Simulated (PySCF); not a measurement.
Someone meant to run HF/STO-3G in PySCF on diisopropyl telluride (C6H14Te), singlet, geometry from GFN2-xTB (all electrons, no relativity).

Input for PySCF:
```python
from pyscf import gto, scf

mol = gto.Mole()
mol.atom = '''
    C     1.82281803    1.39246578    1.16968586
    C     1.54805263   -0.07752471    0.91823784
    C     2.81603987   -0.81942381    0.54259138
    Te    0.04155029   -0.35173683   -0.66069886
    C    -1.61014659    0.37530912    0.60148965
    C    -2.04721110    1.76959797    0.19241380
    C    -2.77624754   -0.59458692    0.56408008
    H     2.23606542    1.86287158    0.27941282
    H     2.54313676    1.50610473    1.98062780
    H     0.91365589    1.91951490    1.45161372
    H     1.11994733   -0.52462437    1.81737541
    H     2.61742328   -1.87703860    0.38406498
    H     3.55634535   -0.72345980    1.33659116
    H     3.24245654   -0.40991372   -0.37089254
    H    -1.19645899    0.40459053    1.61077887
    H    -1.21368637    2.46856064    0.21627811
    H    -2.45757058    1.75922247   -0.81544033
    H    -2.81942691    2.13544179    0.87003736
    H    -2.46934123   -1.58868743    0.88197129
    H    -3.18143502   -0.66523809   -0.44347529
    H    -3.57155884   -0.25205442    1.22640609
'''
mol.basis = 'sto-3g'
mol.verbose = 4
mol.build()

mf = scf.RHF(mol)
mf.kernel
print('E =', mf.e_tot)
```

It wrote (shortened):

```
PySCF version 2.14.0

[INPUT] verbose = 4
[INPUT] num. atoms = 21
[INPUT] num. electrons = 102
[INPUT] charge = 0
[INPUT] spin (= nelec alpha-beta = 2S) = 0
[INPUT] symmetry False subgroup None
[INPUT] Mole.unit = angstrom
[INPUT] Symbol           X                Y                Z      unit          X                Y                Z       unit  Magmom
[INPUT]  1 C      1.822818030000   1.392465780000   1.169685860000 AA    3.444626851619   2.631378962029   2.210385927176 Bohr   0.0
[INPUT]  2 C      1.548052630000  -0.077524710000   0.918237840000 AA    2.925395497113  -0.146500469786   1.735218034812 Bohr   0.0
[INPUT]  3 C      2.816039870000  -0.819423810000   0.542591380000 AA    5.321544110156  -1.548486580848   1.025349105750 Bohr   0.0
[INPUT]  4 Te     0.041550290000  -0.351736830000  -0.660698860000 AA    0.078518668496  -0.664686276623  -1.248539896212 Bohr   0.0
[INPUT]  5 C     -1.610146590000   0.375309120000   0.601489650000 AA   -3.042736075502   0.709231448852   1.136650705260 Bohr   0.0
[INPUT]  6 C     -2.047211100000   1.769597970000   0.192413800000 AA   -3.868668298170   3.344055513886   0.363609384587 Bohr   0.0
[INPUT]  7 C     -2.776247540000  -0.594586920000   0.564080080000 AA   -5.246347504597  -1.123606436049   1.065956863523 Bohr   0.0
[INPUT]  8 H      2.236065420000   1.862871580000   0.279412820000 AA    4.225551240411   3.520317091436   0.528013705492 Bohr   0.0
[INPUT]  9 H      2.543136760000   1.506104730000   1.980627800000 AA    4.805831973714   2.846125454612   3.742844096700 Bohr   0.0
[INPUT] 10 H      0.913655890000   1.919514900000   1.451613720000 AA    1.726559404196   3.627357453022   2.743152369461 Bohr   0.0
[INPUT] 11 H      1.119947330000  -0.524624370000   1.817375410000 AA    2.116393727638  -0.991396377572   3.434341790419 Bohr   0.0
[INPUT] 12 H      2.617423280000  -1.877038600000   0.384064980000 AA    4.946213151261  -3.547088879237   0.725777626237 Bohr   0.0
[INPUT] 13 H      3.556345350000  -0.723459800000   1.336591160000 AA    6.720518715870  -1.367140884133   2.525791232915 Bohr   0.0
[INPUT] 14 H      3.242456540000  -0.409913720000  -0.370892540000 AA    6.127354831405  -0.774624665502  -0.700885322244 Bohr   0.0
[INPUT] 15 H     -1.196458990000   0.404590530000   1.610778870000 AA   -2.260979810374   0.764565294293   3.043930911536 Bohr   0.0
[INPUT] 16 H     -1.213686370000   2.468560640000   0.216278110000 AA   -2.293534840418   4.664903531481   0.408706394639 Bohr   0.0
[INPUT] 17 H     -2.457570580000   1.759222470000  -0.815440330000 AA   -4.644135327989   3.324448660481  -1.540958894625 Bohr   0.0
[INPUT] 18 H     -2.819426910000   2.135441790000   0.870037360000 AA   -5.327944688129   4.035400138051   1.644132328540 Bohr   0.0
[INPUT] 19 H     -2.469341230000  -1.588687430000   0.881971290000 AA   -4.666378632797  -3.002184140239   1.666684187829 Bohr   0.0
[INPUT] 20 H     -3.181435020000  -0.665238090000  -0.443475290000 AA   -6.012040870900  -1.257117797729  -0.838046841112 Bohr   0.0
[INPUT] 21 H     -3.571558840000  -0.252054420000   1.226406090000 AA   -6.749268045369  -0.476313822286   2.317571627599 Bohr   0.0

nuclear repulsion = 705.067326377806
number of shells = 43
number of NR pGTOs = 213
number of NR cGTOs = 71
basis = sto-3g
ecp = {}
E = 0
```

Question: Why isn't this the intended calculation, and what should change?

Answer: mf.kernel was named but not called. No SCF is run; the script ends without an error and prints an energy of 0. Mend: mf.kernel().
```diff
 mf = scf.RHF(mol)
-mf.kernel
-print('E =', mf.e_tot)
+mf.kernel()
```
The mended run converges to -6779.74509 Eh.
